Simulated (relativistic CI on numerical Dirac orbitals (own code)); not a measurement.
# What each ingredient does to the levels of Sg XXXV

Base calculation: Dirac-Coulomb-Breit CI, separate exchange-only KLI orbitals for each configuration, QED by a radiative potential, unscaled Slater integrals.

CI space (outside the closed core [Kr] 4d10 4f14): 5s²5p⁶5d⁴, 5s²5p⁶5d³5f, 5s²5p⁵5d⁵, 5s²5p⁶5d³5g, 5s²5p⁶5d³6s, 5s²5p⁵5d⁴5f, 5s5p⁶5d⁵, 5s²5p⁶5d²5f6s, 5s²5p⁶5d³6p, 5s²5p⁵5d⁴5g, 5s5p⁶5d⁴5f, 5s²5p⁶5d²6s6p, 5s²5p⁶5d²5f5g, 5s²5p⁶5d³6d, 5s²5p⁶5d³7s, 5s²5p⁶5d²6s², 5s²5p⁶5d5f6s², 5s²5p⁶5d5g6s², 5s²5p⁵5d²5f6s², 5p⁶5d⁶, 5p⁵5d⁷, 5p⁵5d⁶5f. Double excitations out of closed p, d and f shells are left out; levels of such configurations are missing from the list, as are those of other unlisted configurations, and high levels can miss mixing partners. These lack a partner that the ground configuration has and come out too high: 5s²5p⁵5d⁴5g.

Variants: (1) QED terms removed; (2) only the first configuration. Shifts of the energy above 5s²5p⁶5d⁴ ³P0, in cm⁻¹, for the lowest level and the first level of each name with at least 55 % of one term (blank where a level changes its place among those of its configuration and J or its character, or is not in the variant):

```
        Level    Base   Δ(1)   Δ(2)
5s²5p⁶5d⁴ ³P0       0      0      0
5s²5p⁶5d⁴ ⁵D1  199973   -433  +1107
5s²5p⁶5d⁴ ⁵D0  424259   -860  +1156
5s²5p⁶5d⁴ ³H5  445224   -860  +5397
5s²5p⁶5d⁴ ³G5  676166  -1294  +5128
5s²5p⁶5d⁴ ³P1  738950  -1287  +1672
5s²5p⁶5d⁴ ¹G4  742891  -1288  +1934
```

At this charge energies of transitions that change n are usually good to better than 1 %, and those within a shell (Δn = 0) to a few per cent. Terms inside the open d or f shell come out 10 to 20 % too wide with unscaled integrals.

Ionisation energy from the two ground configurations alone: base 1142.04 eV. The NIST ASD value (theoretical) is 1143 eV.

LS names give the leading component of a level, which can be under half, so a name can repeat, a term be missing and a line seem to break the LS rules.

Time and hardware: 3 timed runs behind this needed 0.09 to 12 s of wall time each, on one thread of Intel Xeon 6975P-C (Granite Rapids). The hosts were shared with other jobs, which can slow a run.
